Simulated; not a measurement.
All values below come from B3LYP/cc-pVTZ // B3LYP-D3(BJ)/def2-TZVP.

Input:
```yaml
crystal:
  periodic: [false, false, false]
  atoms:
    - { symbol: C, position_ang: [-0.166039, 0.000422, -0.056181] }
    - { symbol: Si, position_ang: [1.705186, -0.015013, -0.049725] }
    - { symbol: H, position_ang: [-0.766703, 0.910198, -0.073769] }
    - { symbol: H, position_ang: [-0.781735, -0.899322, -0.042785] }
basis:
  gaussian: { orbitals: cc-pVTZ }
hamiltonian:
  xc: b3lyp
magnetization:
  spin_polarized: true
  initial_magnetization: 2
```

Output:

```
WARN dft: RAYON_NUM_THREADS=2 ignored (pool sized by the plan → 2); use --threads N
Functional definition: B3LYP
568 factors; their error is unknown
mean field evaluation 1: about -8931.6667 eV, gradient 4.5e1 eV
mean field evaluation 2: about -8869.2213 eV, gradient 8.9e1 eV
mean field evaluation 4: about -8942.3365 eV, gradient 1.5e1 eV
mean field evaluation 8: about -8944.4394 eV, gradient 8.0e-2 eV
mean field evaluation 16: about -8944.4601 eV, gradient 1.5e-5 eV
mean field evaluation 32: about -8943.7602 eV, gradient 2.3e0 eV
mean field -8944.46011357 eV, -328.7028464010 hartree, gradient 1.5e-5 eV, S^2 2.008302; 4 other end points of the search recorded, 0 dependent functions left out
reference -8944.46029616 eV, -328.7028531108 hartree; 12, 10 occupied and 80, 82 virtual orbitals, 568 factors
Total energy: -8944.46029616 eV, -328.7028531108 hartree
```
